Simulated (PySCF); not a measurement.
Zero-point energy (kcal/mol) of eight silicon and germanium compounds: PBE-D3(BJ) beside B3LYP-D3(BJ), computed with PySCF for isolated molecules in the bases named; differences from unrounded values. The eight are the first of their class met in an unordered collection, after screening for sound electronic states; none was chosen by its value. Each level has its own optimised geometry.

| molecule | basis | B3LYP-D3(BJ) | PBE-D3(BJ) | difference |
|---|---|---|---|---|
| H4O2S2Si, SMILES O[Si](O)(S)S | def2-SVP | 30.19 | 29.41 | -0.78 |
| C2H8O2Si, SMILES C[Si@H](O)CO | def2-SVP | 63.71 | 62.05 | -1.67 |
| C4H7ClSi, SMILES C1[C@@H](C=C1Cl)[SiH3] | def2-SVP | 57.90 | 56.25 | -1.65 |
| Si(Cl)(Me)(OH)2 (CH₅ClO₂Si), SMILES C[Si](O)(O)Cl | def2-SVP | 41.91 | 40.85 | -1.06 |
| C₂H₅FO₂Si, SMILES F[SiH2]OC(C)=O | def2-SVP | 45.34 | 44.01 | -1.33 |
| Ge(Cl)2(Me)(OH) (CH4Cl2GeO), SMILES [CH3][Ge]([OH])([Cl])[Cl] | def2-SVP | 33.22 | 32.37 | -0.85 |
| C2H5ClOSi, SMILES O([SiH2]Cl)C=C | def2-SVP | 41.45 | 40.20 | -1.26 |
| C2H7NSi2, SMILES C1[SiH2][Si@@H](N=1)C | def2-SVP | 51.76 | 50.16 | -1.60 |

PBE-D3(BJ) lies below B3LYP-D3(BJ) in 8 and above it in 0 of the eight; the mean signed difference is -1.28 and the largest -1.67 kcal/mol.
